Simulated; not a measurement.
All-electron atom: the mercury ion Hg3+ in [Kr] 4d10 4f14 5p6 5d9 6s2 (not the ground configuration). Method: scalar-relativistic Kohn-Sham, SCAN, spin-polarised, spherical densities, finite nucleus; open shells are filled with parallel spins first (spin-orbit coupling, left out, can overturn this in heavy ions); meta-GGA in the generalised Kohn-Sham scheme; Fermi nuclear charge, rms radius 5.4648 fm; computed with a radial shooting solver on a logarithmic mesh with Libxc functionals.

Normalised radial functions P(r) = r R(r), r in bohr:

| r | 4f down | 5d down |
|---|---|---|
| 0.001308 | 0.0000 | 0.0000 |
| 0.001758 | 0.0000 | 0.0000 |
| 0.002345 | 0.0000 | 0.0001 |
| 0.003153 | 0.0000 | 0.0002 |
| 0.004239 | 0.0000 | 0.0005 |
| 0.005653 | 0.0000 | 0.0010 |
| 0.007601 | 0.0001 | 0.0023 |
| 0.01022 | 0.0002 | 0.0049 |
| 0.01374 | 0.0005 | 0.0104 |
| 0.01832 | 0.0013 | 0.0211 |
| 0.02464 | 0.0038 | 0.0421 |
| 0.03312 | 0.0103 | 0.0798 |
| 0.04453 | 0.0270 | 0.1406 |
| 0.0594 | 0.0651 | 0.2213 |
| 0.07986 | 0.1496 | 0.3063 |
| 0.1074 | 0.3126 | 0.3386 |
| 0.1444 | 0.5824 | 0.2397 |
| 0.1925 | 0.9329 | -0.0183 |
| 0.2589 | 1.2918 | -0.3515 |
| 0.348 | 1.4828 | -0.5015 |
| 0.4642 | 1.3890 | -0.2721 |
| 0.6241 | 1.0422 | 0.2810 |
| 0.839 | 0.6122 | 0.8045 |
| 1.128 | 0.2670 | 0.9880 |
| 1.505 | 0.0843 | 0.8090 |
| 2.023 | 0.0171 | 0.4688 |
| 2.72 | 0.0020 | 0.1874 |
| 3.656 | 0.0001 | 0.0471 |
| 4.877 | 0.0000 | 0.0066 |
| 6.557 | 0.0000 | 0.0004 |

4f down: eigenvalue -149.43 eV, 0 radial nodes, <r> = 0.479 bohr, 90 % of the charge inside 0.764 bohr. 5d down: eigenvalue -51.140 eV, 2 radial nodes at r = 0.189, 0.543 bohr, <r> = 1.31 bohr, 90 % of the charge inside 1.96 bohr.

Empty levels of this run are not shown, since the potential may be unsettled where no density lies.

The calculation behind this took 0.35 s of wall time on one thread (processor not recorded).
